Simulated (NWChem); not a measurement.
System: BH$_{2}$OF$_{3}$; SMILES of its parts FB(F)F.O

The following NWChem deck was run.

```
start job
memory heap 200 mb stack 900 mb global 1100 mb
geometry units angstroms
  B      0.065487     0.199876    -0.028913
  F      1.338004    -0.106451    -0.309255
  F     -0.158137     0.620691     1.221113
  F     -0.632718     0.782408    -0.990414
  O     -0.642054    -1.447649     0.060074
  H     -0.911500    -1.556794     0.982335
  H      0.087583    -2.048149    -0.145092
end
basis spherical
  * library def2-svp
end
dft
  xc pbe0
  iterations 150
end
driver
  maxiter 120
end
task dft optimize
task dft freq
```

NWChem printed, in part:

```
             Northwest Computational Chemistry Package (NWChem) 7.3.0
             --------------------------------------------------------

 C1  symmetry detected

                             Geometry "geometry" -> ""
                             -------------------------

 Output coordinates in angstroms (scale by  1.889725989 to convert to a.u.)

  No.       Tag          Charge          X              Y              Z
 ---- ---------------- ---------- -------------- -------------- --------------
    1 B                    5.0000    -0.00202622     0.27354379     0.03242099
    2 F                    9.0000     1.07742587     0.32109160     0.82251578
    3 F                    9.0000    -1.17754548     0.33903845     0.66765550
    4 F                    9.0000     0.08435493     0.89593082    -1.13226378
    5 O                    8.0000     0.01671916    -1.46337881    -0.42103250
    6 H                    1.0000    -0.78292756    -1.83593763    -0.02499693
    7 H                    1.0000     0.80118748    -1.82929870     0.00998442

 Effective nuclear repulsion energy (a.u.)     190.9467224988

                                Z-matrix (autoz)
                                --------

 Units are Angstrom for bonds and degrees for angles

      Type          Name      I     J     K     L     M      Value
      ----------- --------  ----- ----- ----- ----- ----- ----------
    1 Stretch                  1     2                       1.33855
    2 Stretch                  1     3                       1.33778
    3 Stretch                  1     4                       1.32337
    4 Stretch                  1     5                       1.79524
    5 Stretch                  5     6                       0.96699
    6 Stretch                  5     7                       0.96699
    7 Bend                     1     5     6               105.11028
    8 Bend                     1     5     7               105.18910
    9 Bend                     2     1     3               115.25190
   10 Bend                     2     1     4               116.75240
   11 Bend                     2     1     5               100.08095
   12 Bend                     3     1     4               116.88710
   13 Bend                     3     1     5               100.16489
   14 Bend                     4     1     5               103.41758
   15 Bend                     6     5     7               110.02997
   16 Torsion                  2     1     5     6         114.43442
   17 Torsion                  2     1     5     7          -1.72855
   18 Torsion                  3     1     5     6          -3.73455
   19 Torsion                  3     1     5     7        -119.89752
   20 Torsion                  4     1     5     6        -124.73938
   21 Torsion                  4     1     5     7         119.09764

                           NWChem Geometry Optimization
                           ----------------------------

 maximum gradient threshold         (gmax) =   0.000450
 rms gradient threshold             (grms) =   0.000300
 maximum cartesian step threshold   (xmax) =   0.001800
 rms cartesian step threshold       (xrms) =   0.001200
 fixed trust radius                (trust) =   0.300000
 source of zmatrix                         =   autoz

          -------------------
          Energy Minimization
          -------------------

 Using diagonal initial Hessian
 Scaling for Hessian diagonals: bonds = 1.00  angles = 0.25  torsions = 0.10

          --------
          Step   0

                                 NWChem DFT Module
                                 -----------------

 Summary of "ao basis" -> "ao basis" (spherical)
 ------------------------------------------------------------------------------
       Tag                 Description            Shells   Functions and Types
 ---------------- ------------------------------  ------  ---------------------
 B                          def2-svp                 6       14   3s2p1d
 F                          def2-svp                 6       14   3s2p1d
 O                          def2-svp                 6       14   3s2p1d
 H                          def2-svp                 3        5   2s1p

            General Information
            -------------------
          SCF calculation type: DFT
          Wavefunction type:  closed shell.
          No. of atoms     :     7
          No. of electrons :    42
           Alpha electrons :    21
            Beta electrons :    21
          Charge           :     0
          Spin multiplicity:     1
          Use of symmetry is: off; symmetry adaption is: off
          Maximum number of iterations: 150
          AO basis - number of functions:    80
                     number of shells:    36
          Convergence on energy requested:  1.00D-06
          Convergence on density requested:  1.00D-05
          Convergence on gradient requested:  5.00D-04

              XC Information
              --------------
                         PBE0 Method XC Functional
                     Hartree-Fock (Exact) Exchange  0.250
          PerdewBurkeErnzerhof Exchange Functional  0.750
            Perdew 1991 LDA Correlation Functional  1.000 local
           PerdewBurkeErnz. Correlation Functional  1.000 non-local

             Grid Information
             ----------------
          Grid used for XC integration:  medium
          Radial quadrature: Mura-Knowles
          Angular quadrature: Lebedev.
          Tag              B.-S. Rad. Rad. Pts. Rad. Cut. Ang. Pts.
          ---              ---------- --------- --------- ---------
          B                   0.85       49           8.0       434
          F                   0.50       49           8.0       434
          O                   0.60       49           7.0       434
          H                   0.35       45           8.0       434
          Grid pruning is: on
          Number of quadrature shells:   335
          Spatial weights used:  Erf1

      Superposition of Atomic Density Guess
      -------------------------------------

 Sum of atomic energies:        -398.07124065

      Non-variational initial energy
      ------------------------------

 Total energy =    -399.352605
 1-e energy   =    -932.967924
 2-e energy   =     342.668597
 HOMO         =      -0.505860
 LUMO         =       0.076488

   convergence    iter        energy       DeltaE   RMS-Dens  Diis-err
 ---------------- ----- ----------------- --------- --------- ---------
 d= 0,ls=0.0,diis     1   -400.1851723451 -5.91D+02  1.48D-02  1.04D+00
 d= 0,ls=0.0,diis     2   -400.1968491779 -1.17D-02  6.74D-03  1.26D+00
 d= 0,ls=0.0,diis     3   -400.2952767824 -9.84D-02  7.57D-04  1.34D-02
 d= 0,ls=0.0,diis     4   -400.2961664245 -8.90D-04  2.93D-04  1.65D-03
 d= 0,ls=0.0,diis     5   -400.2962809009 -1.14D-04  9.42D-05  3.15D-04
  Resetting Diis
 d= 0,ls=0.0,diis     6   -400.2963085971 -2.77D-05  1.24D-05  1.65D-06
 d= 0,ls=0.0,diis     7   -400.2963087536 -1.56D-07  3.34D-06  8.95D-08

         Total DFT energy =     -400.296308753582
      One electron energy =     -936.394657585651
           Coulomb energy =      389.690084122479
    Exchange-Corr. energy =      -44.538457789218
 Nuclear repulsion energy =      190.946722498808

 Numeric. integr. density =       42.000005461691

                       DFT Final Molecular Orbital Analysis
                       ------------------------------------

 Vector   19  Occ=2.000000D+00  E=-4.148530D-01
              MO Center=  5.4D-02,  2.7D-01, -7.2D-01, r^2= 2.0D+00
   Bfn.  Coefficient  Atom+Function         Bfn.  Coefficient  Atom+Function
  ----- ------------  ---------------      ----- ------------  ---------------
    47      0.464058  4 F  py                50     -0.316085  4 F  py
    61     -0.303022  5 O  py                48      0.276710  4 F  pz
    64     -0.211009  5 O  py                51     -0.179790  4 F  pz
    20      0.156012  2 F  pz                34      0.141742  3 F  pz
    59     -0.112846  5 O  s                 62     -0.105115  5 O  pz

 Vector   20  Occ=2.000000D+00  E=-4.014948D-01
              MO Center=  3.3D-02, -3.5D-01,  6.1D-03, r^2= 2.6D+00
   Bfn.  Coefficient  Atom+Function         Bfn.  Coefficient  Atom+Function
  ----- ------------  ---------------      ----- ------------  ---------------
    62     -0.357881  5 O  pz                19      0.340728  2 F  py
    33      0.315610  3 F  py                65     -0.251599  5 O  pz
    61     -0.240094  5 O  py                22     -0.232916  2 F  py
    36     -0.215381  3 F  py                48     -0.198301  4 F  pz
    64     -0.180096  5 O  py                47     -0.146857  4 F  py

 Vector   21  Occ=2.000000D+00  E=-3.884782D-01
              MO Center=  5.1D-03,  5.4D-01,  2.6D-02, r^2= 2.1D+00
   Bfn.  Coefficient  Atom+Function         Bfn.  Coefficient  Atom+Function
  ----- ------------  ---------------      ----- ------------  ---------------
    46      0.429850  4 F  px                34     -0.336441  3 F  pz
    20      0.312334  2 F  pz                49     -0.295486  4 F  px
    37      0.233273  3 F  pz                23     -0.216352  2 F  pz
    18     -0.209408  2 F  px                32     -0.163173  3 F  px
    21      0.147143  2 F  px                35      0.115038  3 F  px

[...]

      ----------------------
      Optimization converged
      ----------------------

  Step       Energy      Delta E   Gmax     Grms     Xrms     Xmax
  ---- ---------------- -------- -------- -------- -------- --------
@    7    -400.29727123 -3.4D-07  0.00004  0.00002  0.00028  0.00061
                                     ok       ok       ok       ok

                                Z-matrix (autoz)
                                --------

 Units are Angstrom for bonds and degrees for angles

      Type          Name      I     J     K     L     M      Value     Gradient
      ----------- --------  ----- ----- ----- ----- ----- ---------- ----------
    1 Stretch                  1     2                       1.35372    0.00002
    2 Stretch                  1     3                       1.35337    0.00002
    3 Stretch                  1     4                       1.33738    0.00000
    4 Stretch                  1     5                       1.75156    0.00004
    5 Stretch                  5     6                       0.96828    0.00000
    6 Stretch                  5     7                       0.96825    0.00000
    7 Bend                     1     5     6               105.96939   -0.00003
    8 Bend                     1     5     7               106.21008   -0.00002
    9 Bend                     2     1     3               115.88982    0.00001
   10 Bend                     2     1     4               116.60300   -0.00000
   11 Bend                     2     1     5                99.87988   -0.00001
   12 Bend                     3     1     4               116.73669    0.00000
   13 Bend                     3     1     5                99.74388   -0.00001
   14 Bend                     4     1     5               103.52281    0.00001
   15 Bend                     6     5     7               106.74901   -0.00000
   16 Torsion                  2     1     5     6         113.41590   -0.00003
   17 Torsion                  2     1     5     7           0.12803    0.00000
   18 Torsion                  3     1     5     6          -5.24406   -0.00003
   19 Torsion                  3     1     5     7        -118.53193    0.00000
   20 Torsion                  4     1     5     6        -125.96058   -0.00003
   21 Torsion                  4     1     5     7         120.75155    0.00000

                         Geometry "geometry" -> "geometry"
                         ---------------------------------

 Output coordinates in angstroms (scale by  1.889725989 to convert to a.u.)

  No.       Tag          Charge          X              Y              Z
 ---- ---------------- ---------- -------------- -------------- --------------
    1 B                    5.0000    -0.00105420     0.26115081     0.02848707
    2 F                    9.0000     1.09502337     0.30194988     0.82190264
    3 F                    9.0000    -1.19394847     0.31568594     0.66537568
    4 F                    9.0000     0.08452378     0.89818077    -1.14430861
    5 O                    8.0000     0.01715503    -1.43128319    -0.42241767
    6 H                    1.0000    -0.76911736    -1.82376477    -0.01585319
    7 H                    1.0000     0.78460603    -1.82092992     0.02109756

 Effective nuclear repulsion energy (a.u.)     190.6593102933

                Final and change from initial internal coordinates
                --------------------------------------------------

                                Z-matrix (autoz)
                                --------

 Units are Angstrom for bonds and degrees for angles

[...]

 Rotational Constants
 --------------------
 A=   0.168432 cm-1  (  0.242331 K)
 B=   0.156316 cm-1  (  0.224898 K)
 C=   0.152972 cm-1  (  0.220088 K)

 Temperature                      =   298.15K
 frequency scaling parameter      =   1.0000

 Zero-Point correction to Energy  =   24.083 kcal/mol  (  0.038379 au)
 Thermal correction to Energy     =   27.693 kcal/mol  (  0.044131 au)
 Thermal correction to Enthalpy   =   28.285 kcal/mol  (  0.045075 au)

 Total Entropy                    =   74.819 cal/mol-K
   - Translational                =   39.251 cal/mol-K (mol. weight =  86.0151)
   - Rotational                   =   25.485 cal/mol-K (symmetry #  =        1)
   - Vibrational                  =   10.082 cal/mol-K

 Cv (constant volume heat capacity) =   19.074 cal/mol-K
   - Translational                  =    2.979 cal/mol-K
   - Rotational                     =    2.979 cal/mol-K
   - Vibrational                    =   13.115 cal/mol-K

[normal modes left out]

 ----------------------------------------------------------------------------
 Normal Eigenvalue ||           Projected Infra Red Intensities
  Mode   [cm**-1]  || [atomic units] [(debye/angs)**2] [(KM/mol)] [arbitrary]
 ------ ---------- || -------------- ----------------- ---------- -----------
    1       -0.000 ||    0.001535           0.035         1.496       0.161
    2       -0.000 ||    0.006332           0.146         6.173       0.666
    3       -0.000 ||    0.000980           0.023         0.956       0.103
    4       -0.000 ||    0.000259           0.006         0.252       0.027
    5        0.000 ||    0.001488           0.034         1.451       0.156
    6        0.000 ||    0.007204           0.166         7.023       0.757
    7      124.479 ||    0.068724           1.586        66.995       7.225
    8      281.129 ||    0.002765           0.064         2.696       0.291
    9      284.527 ||    0.014647           0.338        14.279       1.540
   10      330.918 ||    0.040997           0.946        39.966       4.310
   11      461.222 ||    0.007797           0.180         7.601       0.820
   12      462.334 ||    0.040765           0.940        39.739       4.286
   13      623.808 ||    0.436104          10.061       425.136      45.850
   14      653.596 ||    0.059218           1.366        57.729       6.226
   15      742.577 ||    0.000299           0.007         0.291       0.031
   16      866.693 ||    0.121453           2.802       118.398      12.769
   17     1338.464 ||    0.384080           8.861       374.420      40.380
   18     1373.170 ||    0.433572          10.003       422.667      45.583
   19     1602.956 ||    0.088997           2.053        86.759       9.357
   20     3805.615 ||    0.085252           1.967        83.108       8.963
   21     3902.798 ||    0.194972           4.498       190.068      20.498
 ----------------------------------------------------------------------------
```

Level: PBE0/def2-SVP.
